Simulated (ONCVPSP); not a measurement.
**curium (Cm), ONCV: configuration errors across variants**

ONCVPSP 4.0.1 input, shortened (lines: element, Z, core and valence counts, functional; n l f; lmax; l rc ep ncon nbas qcut; lloc lpopt rc5 dvloc0; l nproj debl; icmod fcfact rcfact), PBE, scalar-relativistic:

```
  Cm 96.00   13    5        4      upf
    1    0    2.00
    2    0    2.00
    2    1    6.00
    3    0    2.00
    3    1    6.00
    3    2   10.00
    4    0    2.00
    4    1    6.00
    4    2   10.00
    4    3   14.00
    5    0    2.00
    5    1    6.00
    5    2   10.00
    5    3    6.00
    6    0    2.00
    6    1    6.00
    6    2    2.00
    7    0    2.00
    3
    0    1.95    0.00    4    8    5.50
    1    2.60    0.00    3    8    4.50
    2    4.00    0.00    4    8    4.50
    3    1.00    0.00    4    7   11.80
    4    5    0.75    1.00
    0    2    1.90
    1    3    1.50
    2    2    0.80
    3    2    1.40
    3    5.00    1.10
```

All-electron excitation energies from the reference (eV): (1) 5f7 6s2 6p6 6d1 7s2 -6.299; (2) 5f7 6s2 6p6 6d1 7s1 0.843; (3) 5f7 6s2 6p6 6d1 7s0 13.675; (4) 5f8 6s2 6p6 6d1 7s0 -0.716.

A true bound ghost makes a file unfit for plane-wave use even where its test errors are small: the radial tests pick states by their node count and pass the ghost by.

Errors AE − PS in meV (a dash: test not solved or not reliable):

| change | (1) | (2) | (3) | (4) | bound ghosts | GHOST(+) flags above zero |
| --- | --- | --- | --- | --- | --- | --- |
| base | -116 | -106 | -97 | -170 | s, p, d | s, p |
| core correction Teter function, fcfact 5, rcfact 0.98 | -113 | -102 | -94 | -161 | s, p, d | s, p |
| core correction Teter function, fcfact 5, rcfact 1.06 | -115 | -104 | -96 | -167 | s, p, d | s, p |
| core correction Teter function, fcfact 5, rcfact 1.2 | -119 | -108 | -100 | -177 | s, p, d | s, p |
| core correction Teter function, fcfact 5, rcfact 1.28 | -122 | -110 | -102 | -183 | s, p, d | s, p |
| core correction Teter function, fcfact 5, rcfact 1.44 | -125 | -115 | -109 | -196 | s, p, d | s, p |
| core correction Teter function, fcfact 5, rcfact 1.6 | -129 | -121 | -122 | -215 | s, p, d | s, p |
| core correction Teter function, fcfact 5, rcfact 1.7 | -132 | -127 | -141 | -230 | s, p, d | s, p |
| core correction Teter function, fcfact 5, rcfact 1.76 | -134 | -132 | -159 | -243 | s, p, d | s, p |
| core correction Teter function, fcfact 5, rcfact 1.9 | -138 | -149 | -227 | -286 | s, p, d | s, p |

Task: Give the same row for: core correction Teter function, fcfact 5, rcfact 2.06.

Result: -144, -180, -356, -359; bound ghosts: s, p, d; GHOST(+) flags above zero: s, p.

Run times: 11 timed runs behind this needed 9.2 to 15 s of wall time each (median 11 s), on one thread (processor not recorded).
